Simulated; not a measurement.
All-electron atom: neutral meitnerium in [Rn] 5f14 6d7 7s2 (a chosen configuration; the ground configuration is not known). Method: Dirac Kohn-Sham, LDA (Slater exchange, Perdew-Wang correlation), spin-unpolarised, spherical densities, finite nucleus; open shells fill j = l - 1/2 first; Fermi nuclear charge, rms radius 6.02 fm (estimated from 0.836 A^(1/3) + 0.57 fm); computed with a radial shooting solver on a logarithmic mesh with Libxc functionals.

Normalised radial functions P(r) = r R(r) (large component), r in bohr:

```
   r/bohr * 5f7/2, o 6p3/2, + 7p3/2 (the largest magnitude, 1.22, reaches the edge; | marks zero, & curves that meet)
0.0009044                             &
 0.001266                             &
 0.001771                             &
 0.002478                             &
  0.00344                             &
 0.004814                             &o
 0.006736                             &o
 0.009427                             & o
  0.01319                             *+ o
  0.01846                             *+  o
  0.02583                             *+   o
  0.03614                             |& o
  0.05058                             & *
  0.07078                        o   +|   *
  0.09825                       o    +|        *
   0.1375                             &             *
   0.1924                             | +     o      *
   0.2692                             |+   o  *
   0.3767                    *o     + |
   0.5272     *            o        + |
   0.7377  *                          |+   o
    1.032          *                  |   +                o
    1.445                    *        | +                  o
    2.021                         +*  |         o
    2.829                    +       *|  o
    3.927                  +          &
    5.495                    +        &
    7.689                       +     &
    10.76                           + &
    15.06                            +&
```

5f7/2: eigenvalue -46.665 eV, 1 radial node at r = 0.319 bohr, <r> = 0.788 bohr, 90 % of the charge inside 1.20 bohr. 6p3/2: eigenvalue -43.587 eV, 4 radial nodes at r = 0.0503, 0.140, 0.312, 0.675 bohr, <r> = 1.33 bohr, 90 % of the charge inside 1.91 bohr. 7p3/2 (empty): eigenvalue -0.846 eV, 5 radial nodes at r = 0.0503, 0.140, 0.311, 0.661, 1.62 bohr, <r> = 5.14 bohr, 90 % of the charge inside 8.05 bohr.

The run behind this took 0.3 s on one thread (processor not recorded).
